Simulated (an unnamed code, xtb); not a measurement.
## Two isomers of C5H6S2

Structure a: `Cc1ccc(S)s1`, a singlet. Structure b: `SCc1cccs1`, a singlet. Both are isolated molecules in the gas phase, relaxed with PBE0-D3(BJ)/def2-SVP; the shapes shown needn't be the lowest conformers.

a (Å):

```xyz
13

C     1.2417    0.1890    2.7909
C     0.9072   -0.4424    1.4818
C     0.3217    0.1385    0.3827
C     0.1270   -0.7627   -0.6986
C     0.5648   -2.0334   -0.4180
S     0.6006   -3.4117   -1.5054
S     1.2391   -2.1115    1.1789
H     0.6938   -0.2807    3.6232
H     2.3165    0.1138    3.0194
H     0.9743    1.2546    2.7691
H     0.0332    1.1910    0.3591
H    -0.3217   -0.4981   -1.6568
H    -0.4508   -4.0852   -0.9806
```

b (Å):

```json
{"atom": "C", "x (Å)": "0.4706", "y (Å)": "0.5315", "z (Å)": "2.0323"}
{"atom": "C", "x (Å)": "0.3959", "y (Å)": "-0.5817", "z (Å)": "1.0472"}
{"atom": "C", "x (Å)": "0.5928", "y (Å)": "-0.5444", "z (Å)": "-0.3115"}
{"atom": "C", "x (Å)": "0.5040", "y (Å)": "-1.8254", "z (Å)": "-0.9226"}
{"atom": "C", "x (Å)": "0.2464", "y (Å)": "-2.8225", "z (Å)": "-0.0190"}
{"atom": "S", "x (Å)": "2.1631", "y (Å)": "0.8964", "z (Å)": "2.6344"}
{"atom": "S", "x (Å)": "0.1063", "y (Å)": "-2.2028", "z (Å)": "1.5757"}
{"atom": "H", "x (Å)": "2.4084", "y (Å)": "-0.3418", "z (Å)": "3.1141"}
{"atom": "H", "x (Å)": "0.1426", "y (Å)": "1.4694", "z (Å)": "1.5607"}
{"atom": "H", "x (Å)": "-0.1918", "y (Å)": "0.3527", "z (Å)": "2.8917"}
{"atom": "H", "x (Å)": "0.8056", "y (Å)": "0.3802", "z (Å)": "-0.8507"}
{"atom": "H", "x (Å)": "0.6223", "y (Å)": "-2.0030", "z (Å)": "-1.9923"}
{"atom": "H", "x (Å)": "0.1184", "y (Å)": "-3.8876", "z (Å)": "-0.2066"}
```

Q: Estimate which is lower in electronic energy at CCSD(T)/def2-SVP + ΔMP2/def2-TZVPP, and by roughly how much.

A: The CCSD(T)/def2-SVP + ΔMP2/def2-TZVPP calculation puts structure a lower, by 2.3 kcal/mol.

The same difference at several levels:

| level | geometry | E(b) − E(a) (kcal/mol) | departure from the last row (kcal/mol) | job, with rough time for the two |
| --- | --- | --- | --- | --- |
| GFN2-xTB | GFN2-xTB | +2.4 | +0.1 | optimisation |
| HF/STO-3G | GFN2-xTB | +7.7 | +5.4 | single point, 0.4 s |
| r2SCAN-D4/def2-SVP | GFN2-xTB | +2.0 | −0.3 | single point, 4.2 s |
| PBE0-D3(BJ)/def2-SVP | PBE0-D3(BJ)/def2-SVP | +3.0 | +0.7 | optimisation, 62 s |
| HF/def2-SVP | PBE0-D3(BJ)/def2-SVP | +2.5 | +0.2 | part of the CCSD(T) run |
| MP2/def2-SVP | PBE0-D3(BJ)/def2-SVP | +3.5 | +1.2 | part of the CCSD(T) run |
| CCSD(T)/def2-SVP | PBE0-D3(BJ)/def2-SVP | +3.0 | +0.7 | single point |
| CCSD(T)/def2-SVP + ΔMP2/def2-TZVPP | PBE0-D3(BJ)/def2-SVP | +2.3 |  | single point, 59 s |

As drawn, both hold the same kinds of bond in the same numbers. Structure a has 1 methyl group, b 0.

None of the levels shown reverses the order. The largest departure from CCSD(T)/def2-SVP + ΔMP2/def2-TZVPP is that of HF/STO-3G, 5.4 kcal/mol. The last row adds to CCSD(T) the change of the MP2 difference between the two basis sets, here −0.7 kcal/mol.

With thermal terms from frequencies at re-optimised GFN2-xTB minima (ideal gas, soft modes damped towards free rotors, one conformer each, 298.15 K, 1 atm): the zero-point term adds +0.3 kcal/mol; ΔH is +2.2 and ΔG +3.0 kcal/mol.

The correlated steps freeze 15 core orbitals. Codes used: unnamed code, xtb 6.7.1; the last row on 4 threads of Arm Neoverse V1 on a shared host.
